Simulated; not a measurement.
## Relaxing a trial structure of C3H3GaMg

The starting geometry of this gas-phase singlet was optimised with GFN2-xTB.

```
atom    x (Å)    y (Å)    z (Å)
   C   1.6274   0.6655   0.1617
   C  -0.3459  -0.6946  -0.3417
   C   0.7491  -0.2384   0.4833
  Ga   0.5377   0.8306  -1.7414
  Mg   0.8732  -1.1719   2.4066
   H   2.4524   0.9980   0.7978
   H  -1.3340  -0.5041   0.1067
   H  -0.2747  -1.7625  -0.6029
```

**Question.** Predict what it relaxes into with BLYP-D3(BJ)/def2-SVP.

**Answer.** It loosens into C3H3Ga + Mg, which stay close as a complex. Contacts that open: C2–Ga4 (2.25 → 2.74 Å), C3–Mg5 (2.14 → 3.10 Å).

The energy falls by 0.49 eV over 20 steps:

```tsv
step	E − E(last) (eV)
1	0.488
3	0.180
5	0.041
7	0.010
9	0.004
12	0.001
14	0.000
16	0.000
18	0.000
20	0.000
```

Final geometry (Å):

| atom | x (Å) | y (Å) | z (Å) |
| --- | --- | --- | --- |
| C | 1.6149 | 0.6975 | 0.1015 |
| C | -0.4564 | -0.8182 | -0.2817 |
| C | 0.6421 | -0.1610 | 0.1893 |
| Ga | 0.7630 | 1.0619 | -1.8622 |
| Mg | 1.1352 | -1.3160 | 3.0257 |
| H | 2.4172 | 0.9902 | 0.7876 |
| H | -1.4685 | -0.5019 | 0.0184 |
| H | -0.3622 | -1.8299 | -0.7084 |

No frequencies were run, so the end isn't proven a minimum. Run with an electronic-structure code, 38 s on 2 threads of Arm Neoverse V1 (shared host).
